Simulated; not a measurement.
Reaction (ligand exchange at the Al–C bond): `C=[C](Br)[AlH][CH3]` + HCl → `[CH3][AlH][Cl]` + `C=CBr`

Computed with an electronic-structure code on PBE0-D4/def2-TZVP structures; ΔE is electronic, products minus reactants. CCSD(T)/CBS adds triple-zeta CCSD(T) − MP2 to the extrapolated MP2 energy (def2 sets, frozen cores). This one scheme is used for every species. Functionals use def2-TZVPP. For Br outer-core shells are correlated without core-valence functions, which leaves a few kJ/mol of doubt a bond. Scalar relativity is left out up to krypton. Each species was taken in one conformer, which may not be the lowest.

`C=[C](Br)[AlH][CH3]`:

Z-matrix (Å, degrees):
```
C
Al 1 1.949
H 1 1.092 2 112.3
H 1 1.095 2 111.3 3 -120.9
H 1 1.095 2 111.1 3 120.6
C 2 1.956 1 116.9 3 178.1
H 2 1.583 1 124.2 3 -2.1
Br 6 1.915 2 117.3 1 -179.2
C 6 1.330 2 124.5 1 0.9
H 9 1.087 6 119.1 2 -0.2
H 9 1.086 6 124.0 2 179.8
```

HCl:

Cartesian coordinates in Å:
```
Cl 0.315 -0.543 -0.120
H -0.315 0.543 0.120
```

`[CH3][AlH][Cl]`:

Cartesian coordinates in Å:
```
C -0.834 -0.416 0.114
Al 0.942 0.346 -0.033
Cl 1.243 2.037 -1.249
H -0.830 -1.462 -0.208
H -1.572 0.122 -0.484
H -1.170 -0.414 1.156
H 2.221 -0.213 0.705
```

`C=CBr`:

Cartesian coordinates in Å:
```
C -0.737 -0.080 0.144
C 0.521 0.244 -0.086
Br 1.862 -1.018 -0.469
H -1.085 -1.105 0.127
H -1.457 0.701 0.359
H 0.896 1.259 -0.076
```

CCSD(T)/CBS gives -1.57 eV.

(1) Another level gave -1.63 eV. Which?
A. PBE-D4/def2-TZVPP
B. HF/def2-TZVPP
C. B2PLYP/def2-TZVPP
D. MP2/def2-TZVPP

Largest T1 diagnostic among the species: 0.010.

## Answers

(1) C. B2PLYP -1.63, MP2/def2-TZVPP -1.58, PBE-D4 -1.54, HF/def2-TZVPP -1.78 eV.

In def2-TZVPP, CCSD(T) changes the Hartree–Fock value by +0.22 eV (the triples alone add +0.04 eV) and MP2 changes it by +0.20 eV. The D4 term adds +0.08 eV with B3LYP and +0.04 eV with PBE0; it sums over pairs of atoms, weighted by their polarisabilities, and B3LYP, whose exchange is more repulsive, gets the larger term. From PBE to PBE0 (25 % exact exchange), in def2-TZVPP and without D4, ΔE moves by −0.05 eV.

B3LYP here is the variant with VWN-RPA as its local correlation; programs differ in this.

CCSD(T)/CBS has its own doubt, a few kJ/mol and more with outer-core shells, so smaller differences from it don't rank the levels.

Wall times of runs on species here (2 to 11 atoms): PBE-D4/def2-TZVPP single point (4 runs), 0.25 to 3.1 s each; PBE0-D4/def2-TZVPP single point (4 runs), 0.2 to 4.1 s each; PBE0-D4/def2-TZVP relaxation (4 runs), 0.65 to 31 s each; CCSD(T)/def2-TZVPP single point (4 runs), 0.25 s to 4.6 min each; PBE0-D4/def2-TZVP vibrational analysis (3 runs), 1.5 to 58 s each. They ran on 2 to 4 threads of Arm Neoverse V1 or Arm Neoverse V2 (where recorded). Some hosts were shared, and the program was a development build.
